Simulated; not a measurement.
`C#C[Si](Cl)(Cl)C#C` + CH₃OH → `C#COC` + `C#C[SiH](Cl)Cl`  (substitution at a C–Si bond)

Gas-phase electronic energies from the program, PBE0-D4/def2-TZVP geometries. CCSD(T)/CBS adds triple-zeta CCSD(T) − MP2 to the extrapolated MP2 energy (def2 sets, frozen cores). This one scheme is used for every species. Functionals use def2-TZVPP. B3LYP here is the variant with VWN-RPA as its local correlation; programs differ in this. HSE06 is defined as in plane-wave codes.

`C#C[Si](Cl)(Cl)C#C`:

Cartesian coordinates in Å:
```
C 0.191 0.555 2.549
C -0.092 0.568 1.378
Si -0.513 0.583 -0.377
Cl 0.103 2.338 -1.198
Cl -2.528 0.421 -0.584
C 0.285 -0.788 -1.236
C 0.820 -1.705 -1.806
H 0.441 0.543 3.585
H 1.293 -2.516 -2.312
```

CH₃OH:

```xyz
6

C     0.192    0.178    0.242
O    -0.824   -0.674   -0.236
H     0.088    0.222    1.326
H     0.101    1.199   -0.150
H     1.196   -0.198    0.010
H    -0.753   -0.726   -1.191
```

`C#COC`:

```xyz
8

C    -1.675    0.129   -1.235
C    -0.934    0.364   -0.321
O    -0.156    0.637    0.672
C     1.053   -0.130    0.715
H    -2.341   -0.067   -2.039
H     0.818   -1.193    0.800
H     1.593    0.209    1.595
H     1.642    0.051   -0.186
```

`C#C[SiH](Cl)Cl`:

Cartesian coordinates in Å:
```
C -0.781 -0.861 -1.641
C -0.289 -0.372 -0.656
Si 0.467 0.341 0.823
Cl 1.160 2.206 0.388
Cl -0.931 0.459 2.299
H -1.218 -1.292 -2.513
H 1.591 -0.481 1.300
```

```csv
level,ΔE (kcal/mol)
B97M-V,26.8
PBE0-D4,25.0
HSE06-D4,25.0
B3LYP,24.0
MP2/def2-TZVPP,30.3
CCSD/def2-TZVPP,28.1
CCSD(T)/def2-TZVPP,28.4
HF/def2-QZVPP,24.7
```

(1) What does CCSD(T)/CBS give? (Best estimate.)

Largest T1 diagnostic among the species: 0.012.

## Answers

(1) The calculation gave: +29.2 kcal/mol. The listed levels differ from it by -2.4, -4.2, -4.2, -5.2, 1.1, -1.1, -0.8, -4.5 kcal/mol.

In def2-TZVPP, CCSD(T) changes the Hartree–Fock value by +3.7 kcal/mol (the triples alone add +0.4 kcal/mol) and MP2 changes it by +5.6 kcal/mol. At CCSD(T), def2-SVP lies −5.6 kcal/mol from the extrapolated value and def2-TZVPP −0.8 kcal/mol.

CCSD(T)/CBS has its own doubt, a few kJ/mol and more with outer-core shells, so smaller differences from it don't rank the levels.

Wall-clock times of runs on species here (6 to 9 atoms): PBE0-D4/def2-TZVPP single point (4 runs), 1.2 to 8 s each; CCSD(T)/def2-SVP single point (4 runs), 0.55 to 9 s each; PBE0-D4/def2-TZVP relaxation (4 runs), 6 to 54 s each; MP2/def2-QZVPP single point (2 runs), 31 to 39 s each; CCSD(T)/def2-TZVPP single point (4 runs), 6.5 s to 5.1 min each; PBE0-D4/def2-TZVP vibrational analysis (3 runs), 29 s to 4.8 min each. They ran on 2 to 4 threads of Arm Neoverse V1 (where recorded). Some hosts were shared with other jobs. The program was a development build.
